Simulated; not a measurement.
Cs, 55 electrons, occupied as [Kr] 4d10 5s1.75 5p6 6s1 5d0.25 (fractional occupations, a model configuration). All-electron calculation, Dirac Kohn-Sham, PBEsol, spin-unpolarised, spherical densities, point nucleus; open shells fill j = l - 1/2 first. Program: a radial shooting solver on a logarithmic mesh with Libxc functionals.

Unscreened Slater integrals over Kohn-Sham orbitals (eV). Large and small components are both included. Empty in this configuration: 6p1/2.

integral           value
F0(5d3/2,5d3/2)   4.9976
F2(5d3/2,5d3/2)   2.2886
F0(5d3/2,6s1/2)   4.6518
G2(5d3/2,6s1/2)   1.9110
F0(5d3/2,5p3/2)   6.6807
F2(5d3/2,5p3/2)   2.4471
G1(5d3/2,5p3/2)   2.4979
G3(5d3/2,5p3/2)   1.5021
F0(5d3/2,5p1/2)   6.7297
G1(5d3/2,5p1/2)   2.3139
F0(5d3/2,6p1/2)   3.7838
G1(5d3/2,6p1/2)   1.6280
F0(6s1/2,6s1/2)   4.4879
F0(6s1/2,5p3/2)   5.6545
G1(6s1/2,5p3/2)  0.40632
F0(6s1/2,5p1/2)   5.6775
G1(6s1/2,5p1/2)  0.34823
F0(6s1/2,6p1/2)   3.7404
G1(6s1/2,6p1/2)   2.2486
F0(5p3/2,5p3/2)   11.709
F2(5p3/2,5p3/2)   6.2676
F0(5p3/2,5p1/2)   11.973
G2(5p3/2,5p1/2)   6.3775
F0(5p3/2,6p1/2)   4.2513
G2(5p3/2,6p1/2)  0.15855
F0(5p1/2,5p1/2)   12.261
F0(5p1/2,6p1/2)   4.2621
G0(5p1/2,6p1/2)  0.12049
F0(6p1/2,6p1/2)   3.3053

The run behind this took 0.27 s (wall time) on one thread (processor not recorded).
